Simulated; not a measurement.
Here is a job for the program.
Input:
```yaml
crystal:
  periodic: [false, false, false]
  atoms:
    - {symbol: S, position_ang: [0.01164702, -0.00345740, 0.31572720]}
    - {symbol: O, position_ang: [-0.03156227, 1.26296905, -0.30120014]}
    - {symbol: O, position_ang: [0.00826823, -1.25605426, -0.33025426]}
basis:
  gaussian:
    orbitals: def2-SVP
hamiltonian:
  xc: b3lyp
total_charge: 1
magnetization: {spin_polarized: true, initial_magnetization: 1}
accuracy: high
```

Problem. Estimate the <S^2> that B3LYP/def2-SVP returns for this input.

Solution. 0.756

Problem. Estimate the number of basis functions that B3LYP/def2-SVP returns for this input.

Solution. 46

Problem. What is the computed total energy (B3LYP/def2-SVP)?

Solution. -547.9064 Eh
